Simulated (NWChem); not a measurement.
System: Al₂H₆O₂; SMILES of its parts [OH][AlH2].[OH][AlH2]

```xyz
10

Al     0.0000    -1.4265     0.0000
Al     0.0000     1.4265     0.0000
O      1.2295     0.0000     0.0797
H      2.0079     0.0000    -0.4951
H     -0.2036    -2.1867     1.3796
H      0.2036    -2.1867    -1.3796
O     -1.2295     0.0000    -0.0797
H     -2.0079     0.0000     0.4951
H     -0.2036     2.1867     1.3796
H      0.2036     2.1867    -1.3796
```
Atoms are numbered in this order, from 1.

Results from NWChem. Medium grid unless said otherwise, to which SCAN and Minnesota functionals are sensitive. All runs use the structure optimised with B3LYP/6-31G* (spherical d).

### Question
Order these by “orbital gap (eV)”, lowest first: PBE/def2-SVP; M06-L/def2-SVP; MPW1K/def2-SVP; M06/def2-SVP; Hartree-Fock/def2-SVP.

### Answer
PBE/def2-SVP (5.44), M06-L/def2-SVP (6.55), M06/def2-SVP (7.62), MPW1K/def2-SVP (9.19), Hartree-Fock/def2-SVP (13.84)
